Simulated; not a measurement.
Someone proposes this structure and relaxes it. Si(Me)3(OH) (intended: SMILES C[Si](C)(C)O), positions of C4 and O5 exchanged.

```xyz
15

C     -0.2275     1.2451    -1.2966
Si    -0.1851     0.0863     0.2202
C     -0.9848    -1.5903    -0.1675
C     -1.1199     0.6847     1.4301
O      1.6212    -0.1186     0.7992
H      0.3295     0.8333    -2.1311
H      0.1994     2.2191    -1.0708
H     -1.2476     1.4066    -1.6327
H     -0.9782    -2.2375     0.7040
H     -0.4599    -2.1043    -0.9667
H     -2.0179    -1.4667    -0.4758
H      2.2375    -0.5744     0.0312
H      2.0736     0.8363     1.0509
H      1.6795    -0.7503     1.6816
H     -0.9199     1.5306     1.8242
```
Charge 0, spin multiplicity 1.

Question: Does this structure survive relaxation with PBE0/def2-TZVP, restricted, and what comes out?

Answer: After 48 energy evaluations the energy has fallen by 206.7 kcal/mol and it ends as a complex of C3H8Si + H2O (closest contact C4···H13 2.4 Å), SMILES C=[Si](C)C.O. Against the start: No longer counted as bonds: Si2–O5 (1.91 → 3.12 Å), O5–H14 (1.09 → 3.68 Å). Newly counted as bonds: C4–H14 (3.16 → 1.08 Å). The end point (C1): minimum of the loosely bound pieces.

Final geometry:
```xyz
15

C     -0.3958     1.2628    -1.3752
Si    -0.5951     0.1480     0.0991
C     -1.0295    -1.6107    -0.3090
C     -0.3362     0.6865     1.6959
O      2.4183    -0.6169     0.3843
H      0.4024     0.8912    -2.0233
H     -0.1465     2.2771    -1.0598
H     -1.3135     1.3002    -1.9679
H     -1.1806    -2.1889     0.6037
H     -0.2180    -2.0705    -0.8793
H     -1.9389    -1.6662    -0.9128
H      3.1211     0.0268     0.2679
H      1.7880    -0.1983     0.9941
H     -0.4778     0.0398     2.5552
H     -0.0982     1.7191     1.9274
```

Another start of this set ends 72.0 kcal/mol lower at this level (the intended structure, SMILES C[Si](C)(C)O; Cs). Distances between the pieces and their soft modes are only loosely converged. Bonds are judged by distance (1.2 times the sum of covalent radii, 1.32 for bridging hydrogen, 1.5 where pieces are held stiffly; atoms across a flat four-ring of two O, N, S or halogen bridges, and doubly bridged s-block atoms, are not joined).
